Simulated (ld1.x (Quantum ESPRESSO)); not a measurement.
# Pseudopotential generation for Ir: PAW, PW91, scalar-relativistic.

```json
{
  "Element": "iridium",
  "Generator": "ld1.x (Quantum ESPRESSO) 7.5",
  "Type": "PAW",
  "Functional": "PW91",
  "Relativity": "scalar-relativistic",
  "Frozen core": "[Kr] 4d10 4f14",
  "Valence charge": "17",
  "Reference configuration": "5s2 5p6 5d7 6s0 6p0 (charge +2)",
  "Partial waves": "5s (bound): rcut 1.25, rcutus 1.50 bohr; 6s (bound, empty): rcut 1.25, rcutus 1.50 bohr; 5p (bound): rcut 1.60, rcutus 2.10 bohr; 6p (bound, empty): rcut 1.60, rcutus 2.10 bohr; 5d (bound): rcut 1.10, rcutus 1.50 bohr; 5d channel at -1.15 Ry: rcut 1.10, rcutus 1.50 bohr",
  "Local potential": "all-electron potential smoothed inside 1.60 bohr (lloc = -1)",
  "Core correction": "a·sin(br)/r model core, default radius (core density twice the valence density)",
  "Augmentation charge": "PSQ, inside the norm-conserving radii"
}
```

Results:

```
Configuration tests                       : test run stopped at test 1 of 7 (negative rho)
Lowest eigenvalue of the overlap operator : -0.51 (s channel); it is negative, so in a basis up to 400 Ry S is not positive definite and the file is unfit for use
Density cutoff estimated by the generator : 313 Ry
```

The ghost test of this file was not conclusive. Its overlap operator is not positive definite in a basis up to 400 Ry (lowest eigenvalue s -0.51, p -0.30), so the file is unfit for use: the generalised eigenproblem breaks down once the basis is large enough, and its test numbers describe a broken file.

Generation and tests took about 3 s on one core of a shared server CPU.
